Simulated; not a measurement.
Values are calculated unless marked as measured or tabulated.
Q: Coulomb parameter of the 4d shell of the palladium ion Pd2+ in the model configuration [Kr] 4d7 5s1, as a second difference U = [E(n + 0.25) + E(n - 0.25) - 2 E(n)] / (0.25)^2 with all orbitals relaxed. "Bare": the charge of the atom changes with n. "Screened": the 5s shell takes up the change at fixed total charge, which measures U(4d,4d) + U(5s,5s) - 2 U(4d,5s). Code: a radial shooting solver on a logarithmic mesh with Libxc functionals. Model: scalar-relativistic Kohn-Sham, PBE, spin-unpolarised, spherical densities, point nucleus. Estimate both.

A: U(bare) = 14.006 eV, U(screened by 5s) = 2.256 eV, against the Slater integral F0(4d,4d) = 18.581 eV with frozen orbitals.

Cost: 5 timed runs behind this needed 0.12 s of wall time each, on one thread (processor not recorded).
